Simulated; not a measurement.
CH8GaNSi, SMILES `CN[SiH2][GaH2]`. Total charge 0; spin multiplicity 1.

```csv
atom,x (Å),y (Å),z (Å)
C1,1.859,-1.021,-0.067
N2,0.510,-0.621,0.272
Si3,-0.292,0.711,-0.472
Ga4,-2.533,0.861,0.399
H5,2.029,-2.072,0.184
H6,2.635,-0.423,0.430
H7,2.009,-0.920,-1.146
H8,0.246,-0.855,1.215
H9,0.399,2.033,-0.287
H10,-0.278,0.485,-1.948
H11,-3.646,1.729,-0.298
H12,-2.938,0.093,1.717
```

(1) List the harmonic frequencies (cm⁻¹, unscaled) at PBE0-D4/def2-TZVP. (An estimate is asked.)

(2) Is this a minimum?

(3) Give the ideal-gas thermochemistry at 298.15 K and 1 bar (rigid rotor, harmonic oscillator; point group C1, symmetry number 1).

(4) Rotational constants (cm⁻¹)?

## Answers

(1) Computed: 73, 88, 116, 135, 236, 330, 360, 419, 446, 587, 715, 743, 784, 830, 964, 1104, 1141, 1148, 1406, 1456, 1486, 1511, 1932, 1951, 2116, 2181, 2999, 3069, 3107, 3627.

(2) Yes, all 30 modes are real.

(3) Zero-point energy 221.7 kJ/mol; H(298) − E = 245.7 kJ/mol; entropy 374.0 J/(mol·K), of which translation 169.7, rotation 114.3, vibration 89.9; G(298) − E = 134.2 kJ/mol. Modes under 100 cm⁻¹ are hindered rotations or soft bends, so the harmonic entropy is rough.

(4) 0.4152, 0.04092, 0.03806.

Wall-clock times of runs on this molecule (12 atoms): PBE0-D4/def2-TZVP relaxation, 24 s; PBE0-D4/def2-TZVP vibrational analysis, 1.7 min. They ran on one NVIDIA H100 GPU, with 2 threads of AMD EPYC 7R13. The hosts and some GPUs were shared, so the times are rough. The program was a development build.
